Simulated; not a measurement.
Values are calculated unless marked as measured or tabulated.
The nuclear charge of the bohrium ion Bh2+ is varied continuously with 105 electrons held in [Rn] 5f14 6d4 7s1. Level of theory: Dirac Kohn-Sham, PBE, spin-unpolarised, spherical densities, finite nucleus; open shells are shared between the two j in proportion to 2j + 1; Fermi nuclear charge, rms radius 5.97 fm (estimated from 0.836 A^(1/3) + 0.57 fm) (a radial shooting solver on a logarithmic mesh with Libxc functionals). By the Hellmann-Feynman theorem dE/dZ = E(electron-nucleus)/Z, the electronic potential at the nucleus (averaged over a nucleus of fixed radius).

Z,E (hartree),E(electron-nucleus)/Z (hartree),HOMO,e(HOMO) (eV),<r> HOMO (bohr)
106,-40745.0904,-1036.33,6d5/2,-10.329,2.286
106.2,-40952.7629,-1040.40,6d5/2,-12.267,2.222
106.4,-41161.2514,-1044.49,6d5/2,-14.288,2.166
106.6,-41370.5593,-1048.59,6d5/2,-16.387,2.114
106.8,-41580.6904,-1052.72,6d5/2,-18.561,2.068
107,-41791.6483,-1056.86,6d5/2,-20.805,2.025
107.2,-42003.4367,-1061.02,6d5/2,-23.117,1.985
107.4,-42216.0595,-1065.21,6d5/2,-25.493,1.948
107.6,-42429.5205,-1069.41,6d5/2,-27.931,1.914
107.8,-42643.8239,-1073.63,6d5/2,-30.430,1.882
108,-42858.9735,-1077.87,6d5/2,-32.987,1.851

The central difference of E at Z = 107 is -1056.866 hartree, to compare with the third column; the second derivative is -20.8 hartree.

Cost: 11 timed runs behind this needed 0.17 to 0.23 s of wall time each (median 0.21 s), on one thread (processor not recorded).
